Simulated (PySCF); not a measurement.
Members of one family of related compounds. The calculation used TDDFT wB97X-D/def2-SVPD, vertical, gas phase, core orbitals frozen in the response in PySCF 2.14.0, density-fitted response routines. Geometries: PBE0-D3(BJ)/def2-SVP; one conformer of each isolated species. Triplets are in the Tamm–Dancoff approximation. Relativistic effects are left out although some hold elements past zinc.

Question: Rank by computed HOMO energy, lowest first.
A. `C[O][GeH2][GeH2][SiH3]`
B. `[SiH3][O][GeH2][GeH2][SiH3]`
C. `C[CH2][GeH2][GeH2][SiH3]`
D. `[SiH3][S][GeH2][GeH2][SiH3]`

Answer: B (-9.44 eV), C (-9.31 eV), A (-9.17 eV), D (-8.91 eV).

```tsv
SMILES	HOMO (eV)	LUMO (eV)	f (S1)	α (au)	S1 (eV)	S1 mainly
[SiH3][O][GeH2][GeH2][SiH3]	-9.44	1.01	0.029	125.1	6.13	H→L (86%)
C[CH2][GeH2][GeH2][SiH3]	-9.31	1.48	0.174	122.7	6.82	H→L (57%)
C[O][GeH2][GeH2][SiH3]	-9.17	1.19	0.031	113.9	6.01	H→L (70%)
[SiH3][S][GeH2][GeH2][SiH3]	-8.91	0.93	0.021	144.2	5.46	H→L (91%)
```

H and L stand for HOMO and LUMO.

Timing: 4 timed runs behind this (TDDFT wB97X-D/def2-SVPD; inputs of 15 to 17 atoms) needed 2.5 to 7.1 min of wall time each, on one thread (processor not recorded).
